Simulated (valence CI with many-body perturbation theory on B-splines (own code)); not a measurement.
Og13+ in brief

Method: relativistic CI+MBPT: five valence electrons over a frozen Dirac-Fock core [Rn] 5f14, a basis of 7 s, 7 p, 8 d, 6 f, 4 g, 1 h functions for each j, with the one-electron correlation potential Σ1 (screened to all orders), the two-electron term Σ2, the three-electron term Σ3, Breit, model QED; selected single and double excitations, second order for the rest, scaled by the run's own slope (own B-spline code, finite nucleus).

No measured spectrum was set against this ion. As an estimate, terms of the open shell hold to 2 to 4 % of their energy, and close levels can change places. Among the levels kept, up to 1300 cm⁻¹ of a level comes from second order outside the variational space, and about a tenth of that is noise between levels of different J, which matters for small intervals. Excitations out of the core, of the other parity, are not computed and may begin above about 49.9 eV (a cautious bound); beyond it only levels of the ground parity were kept, without lifetimes. The start configuration was taken from a lighter ion of the sequence.

Levels are named by their leading jj configuration (3d3/2^4 stands for four electrons in 3d with j = 3/2), which in mixed levels can hold well under half, so a name can repeat and another be missing.

Rates and lifetimes use the calculated energies. Strong lines usually hold to 10 to 20 %, long lifetimes can be off by a factor of two.

**Question.** What is the ground level?

**Answer.** (6d3/2^4 6d5/2) J=5/2, composition 26 % 6d5 4P + 23 % 6d5 2D + 16 % 6d5 2F, g = 1.313.

**Question.** How well does LS coupling describe the low levels?

**Answer.** Among the lowest 20 levels the leading LS term, summed over configurations, holds 48 % on average. For single configurations the figures are 48 % in LS and 95 % in jj coupling. Terms mix most in the J = 5/2 level at 0 cm⁻¹, where the leading one holds 26 %.

**Question.** Among levels below 402680 cm⁻¹, which E1 lines absorb most strongly from the ground level?

**Answer.** to (6d3/2^3 6d5/2 7p1/2) J=3/2 at 25.08 nm, f = 0.0217.

**Question.** Name the longest-lived excited levels whose lifetime is computed, and their main decay.

**Answer.** (6d3/2^3 6d5/2^2) J=9/2 at 76952 cm⁻¹ lives 51.4 ms, mostly by E2 to (6d3/2^4 6d5/2) J=5/2; (6d3/2^3 6d5/2^2) J=1/2 at 82223 cm⁻¹ lives 21.2 ms, mostly by M1 to (6d3/2^3 6d5/2^2) J=3/2; (6d3/2^3 6d5/2^2) J=7/2 at 85832 cm⁻¹ lives 8.31 ms, mostly by M1 to (6d3/2^4 6d5/2) J=5/2. The lifetime of (6d3/2^3 6d5/2^2) J=11/2 is too uncertain to give, and may be longer.

**Question.** What is the ionisation energy?

**Answer.** 224.79 eV.

**Question.** Where does the other parity begin?

**Answer.** At (6d3/2^4 7p1/2) J=1/2, 335580 cm⁻¹.

Run time: the run behind this needed 25 min (wall time) on one thread of Intel Xeon at 2.3 GHz. The host was shared, so the time is rough.
